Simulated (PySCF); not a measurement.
W(C2H2)(CO)5: computed shieldings and shifts

W(C2H2)(CO)5, C7H2O5W, point group C2v.

Bonds: W1-C2 2.331 Å, W1-C3 2.332 Å, W1-C6 2.028 Å, W1-C8 2.070 Å, W1-C10 2.071 Å, W1-C12 2.070 Å, W1-C14 2.070 Å, C2-C3 1.252 Å, C6-O7 1.148 Å, C8-O9 1.143 Å, C10-O11 1.143 Å, C12-O13 1.142 Å, C14-O15 1.142 Å. C2 carries H4; C3 carries H5.

GIAO calculations in PySCF 2.14.0 with density-fitted response routines on the PBE0-D3(BJ)/def2-SVP structure: isolated species, scalar relativity only through the core potential, equivalent atoms averaged; basis pcSseg-1 (def2-TZVP on W).

(1) Give the isotropic shieldings (ppm) with KT2, PBE0.

(2) And the chemical shifts, against references computed in the same way?

(3) Which part of the shielding of O7 depends on the functional?

Answers

(1) 
```
             atoms                          environment    KT2    PBE0
                O7                   oxygen bonded to C  -90.5  -112.6
    O9/O11/O13/O15                   oxygen bonded to C  -67.8   -85.8
                C6                carbon bonded to O, W  -18.3   -39.7
    C8/C10/C12/C14                carbon bonded to O, W  -11.3   -32.7
             C2/C3             carbon bonded to C, W, H  102.0    96.8
             H4/H5  hydrogen on a carbon bonded to C, W  24.96   25.00
HOMO–LUMO gap (eV)                                    –   2.68    4.32
```

(2) 
```
         atoms  nucleus, reference    KT2   PBE0
            O7            17O, H2O  421.2  447.2
O9/O11/O13/O15            17O, H2O  398.5  420.3
            C6            13C, TMS  201.5  224.1
C8/C10/C12/C14            13C, TMS  194.5  217.1
         C2/C3            13C, TMS   81.2   87.6
         H4/H5             1H, TMS   6.22   6.27
```

(3) Diamagnetic: KT2 402, PBE0 400 ppm; paramagnetic: KT2 -492, PBE0 -513 ppm. The diamagnetic part, set mainly by inner electrons, hardly moves; the paramagnetic part goes with low-lying magnetically allowed excitations and carries the spread.

W is described by an effective core potential, so it has no shielding of its own here; spin–orbit effects on the atoms bonded to it, which can be large, are absent, and the values of these neighbours are rough. The averaged O atoms aren't alike in the static structure (σ from -82 to -54 ppm); the average presumes fast exchange among these sites. Unscaled 17O shifts of doubly bonded oxygen tend to come out too high, by tens of ppm or more. Experimental scales use liquid or dissolved standards, which lie at an offset from isolated H2O (liquid H2O: subtract about 36 ppm).

Wall-clock times with 15 atoms in the input: PBE0/pcSseg-1 W:def2-TZVP NMR shielding, 3.3 min; KT2/pcSseg-1 W:def2-TZVP NMR shielding, 3.5 min. They ran on one thread of AMD EPYC. Each time covers all that its run computed. The hosts were shared, so the times are rough.
